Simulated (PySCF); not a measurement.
Match the calculated data to a structure.

All candidates are C10H8O2.

| technique | computed result |
| --- | --- |
| Dipole | 1.87 D [PBE0/pcSseg-1] |
| Rotational structure | rotational constants A, B, C: 1.459, 0.955, 0.588 GHz [GFN2-xTB] |
| 1H NMR | chemical shifts (computed TMS as zero) by class: 7.42 (1 H), 7.21 (1 H), 7.11 (1 H), 4.27 (2 H), 4.20 (2 H), 2.94 (1 H) ppm [GIAO PBE0/pcSseg-1] |
| 13C NMR | chemical shifts (computed TMS as zero) by class: 153.1 (1 C), 150.2 (1 C), 133.3 (1 C), 125.9 (1 C), 124.2 (1 C), 116.6 (1 C), 92.2 (1 C), 84.3 (1 C), 67.2 (1 C), 67.1 (1 C) ppm [GIAO PBE0/pcSseg-1] |
| NMR, other nuclei | isotropic shieldings of nuclei other than C and H, by class: 227 (1 O), 232 (1 O) ppm [GIAO PBE0/pcSseg-1] |

Electronic properties: PySCF, gas phase, density fitting. Levels stand in brackets. One conformer (not necessarily the lowest) at the GFN2-xTB geometry, without solvent, vibrations or thermal averaging. NMR values are class means; diastereotopic atoms form classes of their own.

Problem. Which candidate is it?
A. `C=Cc1cccc2c1COC2=O`
B. `C#Cc1cccc(C(=O)OC)c1`
C. `C#Cc1ccccc1C(=O)OC`
D. `COC(=O)C#Cc1ccccc1`
E. `C#Cc1cccc2c1OCCO2`

Solution. E. It is `C#Cc1cccc2c1OCCO2`. Numbering: `[CH:1]#[C:2][c:3]1[cH:4][cH:5][cH:6][c:7]2[c:8]1[O:9][CH2:10][CH2:11][O:12]2`. Its formula, C10H8O2, gives 7 degrees of unsaturation: 2 rings and 5 π bonds in the structure found (Kekulé form). 10 carbons fall into 10 classes; from least to most shielded: aromatic carbon bearing oxygen [C8] (153.1 ppm), aromatic carbon bearing oxygen [C7] (150.2 ppm), aromatic CH carbon [C4] (133.3 ppm), aromatic CH carbon [C5] (125.9 ppm), aromatic CH carbon [C6] (124.2 ppm), substituted aromatic carbon [C3] (116.6 ppm), terminal alkyne carbon [C1] (92.2 ppm), alkyne carbon [C2] (84.3 ppm), ring sp3 carbon bound to oxygen [C10] (67.2 ppm), ring sp3 carbon bound to oxygen [C11] (67.1 ppm). Hydrogen classes from least to most shielded: 1 H on an aromatic CH carbon, C4 (7.42 ppm), 1 H on an aromatic CH carbon, C6 (7.21 ppm), 1 H on an aromatic CH carbon, C5 (7.11 ppm), 2 H on an sp3 carbon bound to oxygen, C10 (4.27 ppm), 2 H on an sp3 carbon bound to oxygen, C11 (4.20 ppm), 1 H on a terminal alkyne carbon, C1 (2.94 ppm). The other shieldings belong to: 227 ppm, aryl ether oxygen [O9]; 232 ppm, aryl ether oxygen [O12]. The optimised geometry has point group C1 and is an asymmetric top.

The others, at the same levels:
- `COC(=O)C#Cc1ccccc1` fails: it has 8 carbon classes against 10; its computed 13C shifts are 161.4 (1 C), 142.0 (2 C), 136.7 (1 C), 134.2 (2 C), 124.8 (1 C), 93.1 (1 C), 91.2 (1 C), 53.7 (1 C) ppm, 1H shifts are 8.04 (2 H), 7.75 (1 H), 7.72 (2 H), 3.96 (3 H) ppm and rotational constant A is 3.454 GHz (against 1.459 GHz).
- `C#Cc1ccccc1C(=O)OC` fails: its computed 13C shifts are 173.8 (1 C), 141.3 (1 C), 138.4 (1 C), 138.4 (1 C), 137.6 (1 C), 133.5 (1 C), 127.9 (1 C), 95.2 (1 C), 88.3 (1 C), 51.8 (1 C) ppm, 1H shifts are 8.50 (1 H), 7.96 (1 H), 7.73 (1 H), 7.69 (1 H), 4.22 (3 H), 3.27 (1 H) ppm and smallest rotational constant is 0.544 GHz (against 0.588 GHz).
- `C=Cc1cccc2c1COC2=O` fails: its computed 13C shifts are 174.6 (1 C), 151.4 (1 C), 138.5 (1 C), 136.8 (1 C), 134.3 (1 C), 133.8 (1 C), 132.7 (1 C), 132.5 (1 C), 123.2 (1 C), 70.4 (1 C) ppm, 1H shifts are 8.21 (1 H), 8.18 (1 H), 7.84 (1 H), 6.85 (1 H), 6.39 (1 H), 5.83 (1 H), 5.43 (2 H) ppm and rotational constant A is 1.861 GHz (against 1.459 GHz).
- `C#Cc1cccc(C(=O)OC)c1` fails: its computed 13C shifts are 172.8 (1 C), 144.1 (1 C), 141.5 (1 C), 137.5 (1 C), 134.8 (1 C), 133.7 (1 C), 126.7 (1 C), 88.6 (1 C), 88.0 (1 C), 54.2 (1 C) ppm, 1H shifts are 8.62 (1 H), 8.57 (1 H), 8.02 (1 H), 7.76 (1 H), 4.14 (3 H), 2.84 (1 H) ppm and rotational constant A is 1.731 GHz (against 1.459 GHz).

Each candidate is one conformer, not necessarily the lowest. The conformers computed, where there is a choice (atom-mapped SMILES and torsion angles):
- `[CH3:1][O:2][C:3](=[O:4])[C:5]#[C:6][c:7]1[cH:8][cH:9][cH:10][cH:11][cH:12]1`: C1–O2–C3–O4 0°
- `[CH:1]#[C:2][c:3]1[cH:4][cH:5][cH:6][cH:7][c:8]1[C:9](=[O:10])[O:11][CH3:12]`: C7–C8–C9–O10 -19°, C8–C9–O11–C12 180°
- `[CH2:1]=[CH:2][c:3]1[cH:4][cH:5][cH:6][c:7]2[c:8]1[CH2:9][O:10][C:11]2=[O:12]`: C1–C2–C3–C4 17°
- `[CH:1]#[C:2][c:3]1[cH:4][cH:5][cH:6][c:7]([C:8](=[O:9])[O:10][CH3:11])[cH:12]1`: C6–C7–C8–O9 0°, C7–C8–O10–C11 180°

Timing: 5 timed runs behind this (PBE0/pcSseg-1 NMR shielding; inputs of 20 atoms) took 46 s to 3.1 min of wall time each (median 62 s), on one thread of Arm Neoverse V1 (where recorded). Some hosts were shared, so the times are rough.
